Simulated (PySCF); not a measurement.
# Electronic absorption of (H2In-mu-OEt)2

Compound: (H2In-mu-OEt)2, C4H14In2O2.
Z-matrix (Å and degrees, PBE0-D3(BJ)/def2-SVP geometry), rows numbered from 1:
```
In
H   1  1.7169
H   1  1.7268  2  133.94
O   1  2.1714  2  107.85  3  -137.15
C   4  1.4057  1  123.24  2   110.82
C   5  1.5138  4  111.34  1  -167.00
In  4  2.1706  1  102.16  2  -105.20
H   7  1.7169  4  108.39  1   103.84
H   7  1.7261  4  107.54  1  -105.07
O   1  2.1729  2  108.51  3   139.97
C  10  1.4067  1  121.89  2  -114.22
C  11  1.5138 10  111.27  1    56.34
H   5  1.1065  4  109.22  1   -46.47
H   5  1.1091  4  110.87  1    70.48
H   6  1.1037  5  111.01  4   -61.56
H   6  1.1009  5  111.10  4   179.13
H   6  1.1004  5  110.64  4    58.49
H  11  1.1064 10  109.19  1   176.84
H  11  1.1092 10  110.90  1   -66.16
H  12  1.1008 11  111.10 10   178.03
H  12  1.1037 11  111.03 10   -62.64
H  12  1.1005 11  110.54 10    57.46
```

Computed with PySCF, TDDFT PBE0/def2-SVPD, vertical, gas phase, core orbitals frozen in the response, def2 core potentials past Kr. Spin–orbit coupling is left out.

```tsv
state	E (eV)	E (hartree)	f	|μ| (D)	main configurations (H = HOMO, L = LUMO)
S1	5.84	0.2147	0.0038	0.41	H→L (95%)
S2	5.99	0.2202	0.0010	0.21	H-1→L (96%)
S3	6.34	0.2329	0.0000	0.02	H-2→L (42%), H→L+1 (31%), H-3→L (16%)
S4	6.41	0.2357	0.0001	0.06	H-2→L (48%), H-3→L (39%), H→L+1 (8%)
S5	6.58	0.2418	0.011	0.66	H→L+1 (30%), H→L+3 (29%), H→L+2 (16%)
S6	6.60	0.2427	0.0016	0.25	H-1→L+1 (78%)
S7	6.74	0.2476	0.0088	0.59	H-1→L+2 (56%), H-1→L+3 (15%)
S8	6.76	0.2484	0.0049	0.44	H-3→L (27%), H→L+2 (25%), H-1→L+2 (13%)
S9	6.89	0.2531	0.190	2.70	H→L+3 (50%), H→L+2 (33%)
S10	6.89	0.2533	0.060	1.52	H-4→L (85%)
```

Triplets (Tamm–Dancoff): T1 5.61 eV, H→L (87%); T2 5.79 eV, H-1→L (49%), H→L+1 (20%), H→L+2 (12%); T3 5.95 eV, H-1→L (31%), H→L+1 (22%), H-3→L (18%); T4 5.99 eV, H→L+2 (34%), H-3→L (17%), H-2→L (14%).

The lowest singlet comes at 212 nm (564 kJ/mol) in the ultraviolet; it is very weak; its leading configuration is HOMO→LUMO (95%). The strongest level in the table is S9 at 6.89 eV (180 nm, f = 0.190). S9/S10 lie within about 0.01 eV of each other. Löwdin shares by element: HOMO oxygen 34%, indium 21% (atoms not listed hold the other 45%); LUMO indium 47%, oxygen 11% (atoms not listed hold the other 42%). The listed states span 1.05 eV, and the widest gap between neighbours is 0.35 eV (S2 to S3). Orbital energies (eV): HOMO-3 -8.20, HOMO-2 -8.11, HOMO-1 -7.75, HOMO -7.57, LUMO -0.56, LUMO+1 0.04, LUMO+2 0.11. Weighted by f, the mean energy of these states is 6.85 eV. Singlets were solved by full linear response, triplets in the Tamm–Dancoff approximation.

One conformer stands for the species.

The TDDFT PBE0/def2-SVPD run behind this (22 atoms in its input) took 4.6 min of wall time on one thread of AMD EPYC, with a peak memory of 1.5 GiB. The host was shared with other jobs.
